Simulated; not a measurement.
Someone proposes this structure and relaxes it. GeCH6, start arrangement: direct bond, ends eclipsed.

```xyz
8

Ge     0.0000     0.0000    -0.9236
C      0.0000     0.0000     1.0364
H      1.4189     0.0000    -1.4400
H     -0.7095     1.2288    -1.4400
H     -0.7095    -1.2288    -1.4400
H      1.0055     0.0000     1.4024
H     -0.5027     0.8708     1.4024
H     -0.5027    -0.8708     1.4024
```
Charge 0, spin multiplicity 1.

Problem. What does the optimisation end at, by PBE/def2-TZVP, restricted?

Solution. After 5 energy evaluations the energy has fallen by 1.84 kcal/mol and the network of the start is kept, and the end is three-dimensional, 7 bonds (1 C with 4 neighbours, 1 Ge with 4 neighbours). The end point (C3v): first-order saddle, 156i cm⁻¹. The lowest imaginary mode moves all six hydrogens, twisting the two ends against each other about the Ge–C bond. The symmetry of the start probably held the run here.
Followed downhill from there, the structure relaxes by a further 0.99 kcal/mol and now the bonds are those of the previous point: three-dimensional, 7 bonds (1 C with 4 neighbours, 1 Ge with 4 neighbours) (now against before: another conformation, ends staggered rather than eclipsed). The end point (C3v): minimum.

Final geometry:
```xyz
8

Ge    -0.0001     0.0001    -0.9234
C      0.0000     0.0000     1.0449
H      1.3644    -0.4953    -1.4644
H     -0.2532     1.4295    -1.4643
H     -1.1112    -0.9343    -1.4643
H      0.7884     0.6628     1.4238
H     -0.9681     0.3514     1.4239
H      0.1798    -1.0141     1.4238
```

Bonds are judged by distance (1.2 times the sum of covalent radii, 1.32 for bridging hydrogen, 1.5 where pieces are held stiffly; atoms across a flat four-ring of two O, N, S or halogen bridges, and doubly bridged s-block atoms, are not joined).
